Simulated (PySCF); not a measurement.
**[Gd(mal)]2+ at several levels of theory**

Computed with PySCF 2.14.0 (density fitting, no spin-orbit coupling) at the geometry relaxed with BP86:

```xyz
9
[Gd(mal)]2+ (singlet in the valence; each metal's 4f electrons, 7 of them, lie in its core potential, out of spins and levels)
Gd    0.0000    0.0000   -0.5452
O     1.3180    0.0000    1.0647
O    -1.3180    0.0000    1.0647
C     1.2310    0.0000    2.3812
C    -1.2310    0.0000    2.3812
C     0.0000    0.0000    3.0574
H     2.1981    0.0000    2.9252
H    -2.1981    0.0000    2.9252
H     0.0000    0.0000    4.1594
```

```json
{"level": "BP86", "basis": "Gd lcecp-1-SVP with ECP53, O def2-SVP, C def2-SVP, H def2-SVP", "state": "singlet", "HOMO (eV)": "-16.03", "gap (eV)": "2.66", "charge on Gd1 (e)": "1.74", "population of f-type functions on Gd1 (polarisation alone where 4f lies in the core)": "0.06", "dipole about the centre of mass (D)": "0.42", "largest force component (eV/Å)": "0.01"}
{"level": "M06-L", "basis": "the same", "state": "singlet", "HOMO (eV)": "-15.91", "gap (eV)": "2.99", "charge on Gd1 (e)": "1.92", "population of f-type functions on Gd1 (polarisation alone where 4f lies in the core)": "0.05", "dipole about the centre of mass (D)": "0.41", "largest force component (eV/Å)": "0.99"}
{"level": "CAM-B3LYP", "basis": "the same", "state": "singlet", "HOMO (eV)": "-17.97", "gap (eV)": "6.62", "charge on Gd1 (e)": "1.85", "population of f-type functions on Gd1 (polarisation alone where 4f lies in the core)": "0.06", "dipole about the centre of mass (D)": "0.40", "largest force component (eV/Å)": "0.62"}
{"level": "HF", "basis": "the same", "state": "singlet", "HOMO (eV)": "-18.68", "gap (eV)": "9.30", "charge on Gd1 (e)": "2.15", "population of f-type functions on Gd1 (polarisation alone where 4f lies in the core)": "0.06", "dipole about the centre of mass (D)": "1.54", "largest force component (eV/Å)": "1.81"}
{"level": "BP86", "basis": "Gd lcecp-1-TZVP with ECP53, O def2-TZVP, C def2-TZVP, H def2-TZVP", "state": "singlet", "HOMO (eV)": "-15.92", "gap (eV)": "2.66", "charge on Gd1 (e)": "1.92", "population of f-type functions on Gd1 (polarisation alone where 4f lies in the core)": "0.06", "dipole about the centre of mass (D)": "0.37", "largest force component (eV/Å)": "0.36"}
{"level": "PBE0", "basis": "Gd def2-SVP with ECP28, O def2-SVP, C def2-SVP, H def2-SVP", "state": "octet", "HOMO (eV)": "-16.97", "gap (eV)": "1.31", "charge on Gd1 (e)": "1.88", "population of f-type functions on Gd1 (polarisation alone where 4f lies in the core)": "6.96", "dipole about the centre of mass (D)": "0.71", "largest force component (eV/Å)": "1.71"}
```

In the lcecp rows the 4f levels are missing from HOMO and gap, and the state counts the valence alone.

HOMO and gap are taken over both spins. Charges are Mulliken's, which hang on the basis. The relaxation used the grid (50, 194), these runs (75, 302) or, all-electron (x2c bases, spin-free X2C Hamiltonian), (99, 590).

Q: What does PBE0 with Gd lcecp-1-SVP with ECP53, O def2-SVP, C def2-SVP, H def2-SVP give here?

A: state singlet, HOMO (eV) -16.84, gap (eV) 4.47, charge on Gd1 (e) 1.85, population of f-type functions on Gd1 (polarisation alone where 4f lies in the core) 0.06, dipole about the centre of mass (D) 0.16, largest force component (eV/Å) 0.71. Time: 12 s on 2 threads of Arm Neoverse N1, on a shared host, from an already converged density.

In the first row's basis the gap widens with exact exchange: 2.7 to 3.0 eV for BP86, M06-L (none); 4.5 eV for PBE0 (a fixed share); 6.6 to 9.3 eV for CAM-B3LYP, Hartree–Fock (rising or full at long range).

An lcecp potential fixes the number of 4f electrons, so in runs with it no electron can move into or out of that shell.

Rows with open f shells in the valence may stand above their lowest state, and their gaps can end on f levels.
